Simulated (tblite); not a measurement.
Species: C7H11OP.
Bonds: C1–C2, C2–C3, C3–P4, P4–C5, C5–C6 (aromatic), C6–C7 (aromatic), C7–C8 (aromatic), C8–O9 (aromatic), C5–O9 (aromatic). Hydrogens: H10, H11, H12 on C1; H13, H14 on C2; H15, H16 on C3; H17 on P4; H18 on C6; H19 on C7; H20 on C8.

The geometry is computed with GFN2-xTB (gas phase).

(1) Give the optimised bond lengths and angles.

Results:

(1) 
| bond | length (bohr) |
| --- | --- |
| C1–C2 | 2.876 |
| C2–C3 | 2.882 |
| C3–P4 | 3.536 |
| P4–C5 | 3.417 |
| C5–C6 | 2.586 |
| C6–C7 | 2.671 |
| C7–C8 | 2.571 |
| C8–O9 | 2.534 |
| C5–O9 | 2.554 |
| C1–H10, C1–H11, C1–H12 | 2.056 |
| C2–H13, C2–H14 | 2.066 |
| C3–H15, C3–H16 | 2.068 |
| P4–H17 | 2.647 |
| C6–H18 | 2.024 |
| C7–H19 | 2.024 |
| C8–H20 | 2.026 |

Bonds in one row agree within 0.02 bohr and their mean is given. A selection of angles:
| angle | degrees |
| --- | --- |
| C2–C1–H10 | 110.7 |
| C2–C1–H11 | 110.0 |
| H10–C1–H11 | 108.7 |
| H11–C1–H12 | 108.4 |
| C1–C2–C3 | 111.9 |
| C1–C2–H13 | 109.6 |
| C3–C2–H13 | 108.8 |
| H13–C2–H14 | 107.7 |
| C2–C3–P4 | 112.1 |
| C2–C3–H15 | 110.0 |
| C2–C3–H16 | 110.7 |
| P4–C3–H15 | 106.9 |
| P4–C3–H16 | 108.9 |
| H15–C3–H16 | 108.2 |
| C3–P4–C5 | 97.5 |
| C3–P4–H17 | 95.6 |
| C5–P4–H17 | 93.5 |
| P4–C5–C6 | 133.8 |
| P4–C5–O9 | 116.1 |
| C6–C5–O9 | 110.0 |
| C5–C6–C7 | 106.1 |
| C5–C6–H18 | 126.6 |
| C7–C6–H18 | 127.3 |
| C6–C7–C8 | 106.0 |
| C6–C7–H19 | 127.0 |
| C8–C7–H19 | 127.0 |
| C7–C8–O9 | 110.7 |
| C7–C8–H20 | 132.0 |
| O9–C8–H20 | 117.3 |
| C5–O9–C8 | 107.2 |

Dihedral angles: C1–C2–C3–P4 63° (synclinal); C2–C3–P4–C5 167° (antiperiplanar); C3–P4–C5–C6 -108° (anticlinal). The mirror-image conformer, all signs reversed, is as good.

The 5 C–C bonds span 1.361 Å (C7–C8, aromatic) to 1.525 Å (C2–C3, drawn single), a spread of 0.164 Å. The 2 C–P bonds span 1.808 Å (P4–C5, drawn single) to 1.871 Å (C3–P4, drawn single), a spread of 0.063 Å. The 5-membered ring C5–C6–C7–C8–O9 has internal angles of 106.0° to 110.7° (sum 540°, against 540° for a flat polygon); it is planar, 0.00 Å rms from its mean plane, widest ring torsion 1°. P4 (phosphine phosphorus) is pyramidal (angles 97.5°, 95.6° and 93.5°, sum 286.6°, 0.86 Å off the plane of its three neighbours). Of the pairs four or more bonds apart, P4···H11 is among the closest relative to their van der Waals radii: 2.79 Å, 93 % of the sum of Bondi's values.

Point group: C1 (no symmetry element, even within 0.4 Å). Its GFN2-xTB frequencies are all real (lowest 26 cm⁻¹). One conformer, not necessarily the lowest. 3 starts were optimised and ended at 0.00, 0.01 and 0.26 kcal/mol (GFN2-xTB); the lowest of these is shown.

Wall-clock times with 20 atoms in the input: GFN2-xTB harmonic vibrations run, 1.3 s; GFN2-xTB geometry optimisation, 1.4 s. They ran on one thread of Arm Neoverse N1. Each time covers all that its run computed. The hosts were shared with other jobs.
